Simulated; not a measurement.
`O[CH2][GeH2][SiH3]` + `N[SiH](N)N` → `N[SiH](N)N[SiH3]` + `O[CH2][GeH3]`  (cleavage of the Si–Ge bond)

Isolated molecules relaxed with PBE0-D4/def2-TZVP; ΔE leaves out vibrations. CBS: MP2 limit from def2 TZ/QZ plus the TZ coupled-cluster correction, frozen cores. Functionals use def2-TZVPP. B3LYP here is the variant with VWN-RPA as its local correlation; programs differ in this. For Ge outer-core shells are correlated without core-valence functions, which leaves a few kJ/mol of doubt a bond. Scalar relativity is left out up to krypton. Each species was taken in one conformer, which may not be the lowest.

```csv
level,ΔE (kJ/mol),difference from CCSD(T)/CBS
PBE-D4,-24.1,14.2
r2SCAN-D4,-34.8,3.5
PBE0-D4,-29.5,8.8
B3LYP-D4,-39.3,-1.0
ωB97X-V,-39.7,-1.4
ωB97M-V,-42.0,-3.7
B2PLYP,-39.5,-1.2
PBE,-21.0,17.3
r2SCAN,-33.9,4.4
PBE0,-26.9,11.4
B3LYP,-34.5,3.8
HF/def2-TZVPP,-52.7,-14.4
MP2/def2-TZVPP,-44.3,-6.0
SCS-MP2/def2-TZVPP,-47.0,-8.7
CCSD/def2-TZVPP,-41.0,-2.7
CCSD(T)/def2-TZVPP,-39.9,-1.6
HF/def2-QZVPP,-54.1,-15.8
MP2/def2-QZVPP,-43.8,-5.5
SCS-MP2/def2-QZVPP,-46.8,-8.5
HF/CBS(def2),-54.3,-16.0
MP2/CBS(def2),-42.7,-4.4
CCSD/CBS(def2),-39.4,-1.1
CCSD(T)/CBS,-38.3,0
```

Largest T1 diagnostic among the species: 0.011.

The D4 term adds −4.8 kJ/mol with B3LYP and −2.6 kJ/mol with PBE0; it sums over pairs of atoms, weighted by their polarisabilities, and B3LYP, whose exchange is more repulsive, gets the larger term. In def2-TZVPP, CCSD(T) changes the Hartree–Fock value by +12.8 kJ/mol (the triples alone add +1.2 kJ/mol) and MP2 changes it by +8.4 kJ/mol.

CCSD(T)/CBS has its own doubt, a few kJ/mol and more with outer-core shells, so smaller differences from it don't rank the levels.

Wall-clock times of runs on species here (9 to 14 atoms): PBE-D4/def2-TZVPP single point (4 runs), 1.3 to 3.9 s each; B3LYP-D4/def2-TZVPP single point (4 runs), 1.8 to 7.5 s each; r2SCAN-D4/def2-TZVPP single point (4 runs), 2.1 to 7 s each; wB97M-V/def2-TZVPP single point (4 runs), 4.6 to 16 s each; MP2/def2-QZVPP single point (4 runs), 9.5 to 47 s each; CCSD(T)/def2-TZVPP single point (4 runs), 31 s to 17 min each. They ran on 2 to 4 threads of various AMD EPYC and Arm Neoverse processors. The hosts were shared with other jobs. The program was a development build.
